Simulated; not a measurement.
Consider the ligand exchange at the Sn–Br bond: `[Cl][Sn][Br]` + CH₃SH → `C[S][Sn][Cl]` + HBr.

Isolated molecules relaxed with PBE0-D4/def2-TZVP; ΔE leaves out vibrations. CBS: MP2 limit from def2 TZ/QZ plus the TZ coupled-cluster correction, frozen cores. This one scheme is used for every species. Functionals use def2-TZVPP. B3LYP here is the variant with VWN-RPA as its local correlation; programs differ in this. HSE06 is defined as in plane-wave codes. Elements past krypton have def2 core potentials. For Br, Sn outer-core shells are correlated without core-valence functions, which leaves a few kJ/mol of doubt a bond. Scalar relativity is left out up to krypton. Each species was taken in one conformer, which may not be the lowest.

`[Cl][Sn][Br]`:

```xyz
3

Cl   -0.416    1.045   -1.525
Sn    0.697   -0.700   -0.384
Br   -0.280   -0.345    1.909
```

CH₃SH:

```xyz
6

C     0.238   -0.421    0.086
S     0.098    1.312   -0.404
H    -0.063   -0.569    1.122
H     1.292   -0.679   -0.010
H    -0.339   -1.070   -0.572
H    -1.226    1.429   -0.222
```

`C[S][Sn][Cl]`:

Z-matrix (Å, degrees):
```
C
S 1 1.812
H 1 1.089 2 111.2
H 1 1.090 2 108.4 3 120.7
H 1 1.090 2 108.3 3 -120.7
Sn 2 2.411 1 109.9 3 -0.6
Cl 6 2.385 2 99.4 1 0.0
```

HBr:

Z-matrix (Å, degrees):
```
Br
H 1 1.420
```

```csv
level,ΔE (kcal/mol),difference from CCSD(T)/CBS
PBE-D4,9.2,-1.4
BLYP-D4,9.6,-1.0
B3LYP-D4,10.7,0.1
r2SCANh-D4,10.7,0.1
PBE0,11.5,0.9
B3LYP,12.5,1.9
HSE06,11.5,0.9
BHLYP,13.7,3.1
LC-ωPBE,12.2,1.6
CCSD/def2-SVP,10.7,0.1
HF/def2-TZVPP,16.5,5.9
MP2/def2-TZVPP,9.6,-1.0
CCSD(T)/def2-TZVPP,9.8,-0.8
HF/def2-QZVPP,16.7,6.1
SCS-MP2/def2-QZVPP,11.3,0.7
HF/CBS(def2),16.7,6.1
CCSD(T)/CBS,10.6,0
```

Largest T1 diagnostic among the species: 0.015.

From PBE to PBE0 (25 % exact exchange), in def2-TZVPP and without D4, ΔE moves by +1.1 kcal/mol. The D4 term adds −1.8 kcal/mol with B3LYP and −1.0 kcal/mol with PBE0; it sums over pairs of atoms, weighted by their polarisabilities, and B3LYP, whose exchange is more repulsive, gets the larger term. In def2-TZVPP, CCSD(T) changes the Hartree–Fock value by −6.7 kcal/mol (the triples alone add −1.3 kcal/mol) and MP2 changes it by −6.9 kcal/mol.

CCSD(T)/CBS has its own doubt, a few kJ/mol and more with outer-core shells, so smaller differences from it don't rank the levels.

Wall times of runs on species here (2 to 7 atoms): BLYP-D4/def2-TZVPP single point (4 runs), 0.3 to 3.8 s each on 2 to 4 threads; PBE0-D4/def2-TZVPP single point (4 runs), 0.35 to 7.5 s each on 2 to 4 threads; CCSD(T)/def2-TZVPP single point (4 runs), 0.89 to 8 s each on 2 to 4 threads, plus one NVIDIA H100 GPU for one of the runs; CCSD(T)/def2-QZVPP single point (3 runs), 6.5 to 14 s each on 2 to 4 threads, plus one NVIDIA H100 GPU for one of the runs. They ran on various AMD EPYC, Arm Neoverse and Intel Xeon processors (where recorded). Some hosts and some GPUs were shared with other jobs. The program was a development build.
